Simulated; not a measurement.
The numbers below are computed, except where a source is named.
The actinium ion Ac66+, 23 electrons, occupied as [Ne] 3s2 3p5.75 3d5.25 (fractional occupations, a model configuration). Level of theory: non-relativistic Kohn-Sham, SCAN, spin-polarised, spherical densities, point nucleus; open shells are filled with parallel spins first (spin-orbit coupling, left out, can overturn this in heavy ions); meta-GGA in the generalised Kohn-Sham scheme; relativity is left out, which matters for an element this heavy (a radial shooting solver on a logarithmic mesh with Libxc functionals).

Local quantities along the radius. ELF = 1/(1 + alpha^2) is the electron localisation function; alpha = (tau - tau_W)/tau_unif compares the Pauli kinetic energy density with that of the uniform gas (summed over spins); 4 pi r^2 rho is in e/bohr; r v_xc is r times the local exchange-correlation potential of spin up (hartree bohr, multiplicative part alone).

r (bohr),ELF,alpha,4 pi r^2 rho,r v_xc
0.001208,0.999,0.02581,7.486,-0.1348
0.001351,0.999,0.02671,9.130,-0.1463
0.001511,0.999,0.02776,11.10,-0.1589
0.001676,0.999,0.02888,13.27,-0.1717
0.001875,0.999,0.03029,16.03,-0.1867
0.002081,0.999,0.03182,19.03,-0.2019
0.002327,0.999,0.03377,22.78,-0.2196
0.002603,0.999,0.03608,27.14,-0.2388
0.002888,0.999,0.03865,31.77,-0.2580
0.00323,0.998,0.04198,37.40,-0.2802
0.003613,0.998,0.04604,43.72,-0.3039
0.004009,0.997,0.05065,50.19,-0.3273
0.004485,0.997,0.05681,57.73,-0.3539
0.004976,0.996,0.06395,65.17,-0.3798
0.005566,0.995,0.07371,73.50,-0.4091
0.006225,0.993,0.08636,81.91,-0.4395
0.006908,0.990,0.1016,89.53,-0.4688
0.007726,0.985,0.1234,97.18,-0.5015
0.008573,0.978,0.1505,103.4,-0.5333
0.009589,0.965,0.1903,108.9,-0.5700
0.01073,0.943,0.2457,112.6,-0.6117
0.0119,0.909,0.3171,114.4,-0.6590
0.01331,0.848,0.4234,114.5,-0.7251
0.01489,0.755,0.5698,112.9,-0.7821
0.01652,0.642,0.7471,110.4,-0.4155
0.01848,0.511,0.9774,107.4,-0.5511
0.0205,0.412,1.194,105.2,-0.9309
0.02293,0.348,1.368,104.7,-0.7021
0.02565,0.334,1.412,106.9,-0.7103
0.02846,0.365,1.319,111.9,-0.7043
0.03184,0.441,1.125,120.4,-0.5425
0.03561,0.546,0.9116,130.8,-0.7833
0.03951,0.642,0.7468,140.5,-1.103
0.0442,0.717,0.6285,148.6,-1.085
0.04904,0.752,0.5741,151.8,-1.132
0.05485,0.751,0.5765,149.1,-1.184
0.06135,0.701,0.6531,140.0,-1.089
0.06808,0.604,0.8105,127.4,-0.5582
0.07614,0.462,1.079,112.7,-1.062
0.08449,0.356,1.346,101.5,-1.148
0.0945,0.316,1.472,95.01,-1.068
0.1057,0.370,1.304,94.83,-0.9922
0.1173,0.497,1.007,98.30,-1.532
0.1312,0.649,0.7356,101.6,-1.499
0.1467,0.755,0.5696,99.60,-1.477
0.1628,0.804,0.4944,90.61,-1.458
0.1821,0.816,0.4744,73.82,-1.417
0.2021,0.796,0.5062,54.72,-1.371
0.226,0.731,0.6062,34.77,-1.202
0.2528,0.601,0.8154,19.04,0.5458
0.2805,0.411,1.197,9.398,-1.326
0.3138,0.192,2.049,3.695,0.1103
0.3509,0.058,4.034,1.192,-0.1148
0.3894,0.013,8.673,0.3426,-0.1446
0.4356,0.002,23.24,0.07088,-0.1042
0.4833,0.000,68.41,0.01292,-0.05920
0.5406,0.000,266.1,0.001554,-0.02574

On this mesh the ELF has minima near r = 0.026, 0.095 bohr, which separate the shells, and maxima near 0.049 (0.75), 0.18 (0.82).

Self-consistent cycle (total energy in hartree, residual of the potential): 1: -19223.09805, 1e+02; 2: -19254.08334, 9e+01; 3: -19281.64243, 3e+00; 4: -19281.64748, 2e+00; 5: -19281.64802, 4e-02; 6: -19281.64779, 1e-02; 7: -19281.64770, 9e-04; 8: -19281.64771, 3e-05; 9: -19281.64771, 2e-05; 10: -19281.64771, 8e-06.

Run time: the calculation behind this took 0.1 s on one thread (processor not recorded).
